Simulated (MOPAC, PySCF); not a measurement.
Constitutional and geometric isomers with formula CH6B2O. Gas-phase values, no solvent. One relaxed conformer stands for each flexible species; it need not be the lowest. Strings in code marks are SMILES.

Quantity: electronic energy of isomers of CH6B2O relative to `BOBC`, in kJ/mol. Semi-empirical values (MOPAC) are differences of heats of formation.

Level 1: M06-2X/def2-TZVP // B3LYP-D3(BJ)/def2-TZVP (PySCF)
Level 2: SVWN5/6-31G* // B3LYP-D3(BJ)/def2-TZVP (PySCF)
Level 3: HF/3-21G // B3LYP-D3(BJ)/def2-TZVP (PySCF)
Level 4: AM1 // B3LYP-D3(BJ)/def2-TZVP (MOPAC)

| species | level 1 | level 2 | level 3 | level 4 |
|---|---|---|---|---|
| `BC(B)O` | 348.8 | 371.6 | 429.2 | 243.5 |
| `BCBO` | 106.9 | 133.6 | 153.2 | 13.13 |
| `BCOB` | ___ | 224.3 | ___ | 132.1 |
| `BBCO` | 379.0 | 407.0 | 443.2 | 247.1 |
| `BBOC` | 242.8 | 251.9 | 272.9 | ___ |
| `CBBO` (C–B–B–O torsion -95°, B–B–O–H torsion 0°) | ___ | ___ | 200.2 | ___ |
| `BB(C)O` | 151.9 | 182.7 | 184.4 | ___ |

Complete the blanks.


- `BCOB`, level 1: 213.4
- `BCOB`, level 3: 251.7
- `BBOC`, level 4: 156.5
- `CBBO` (C–B–B–O torsion -95°, B–B–O–H torsion 0°), level 1: 156.1
- `CBBO` (C–B–B–O torsion -95°, B–B–O–H torsion 0°), level 2: 180.8
- `CBBO` (C–B–B–O torsion -95°, B–B–O–H torsion 0°), level 4: 47.0
- `BB(C)O`, level 4: 59.3
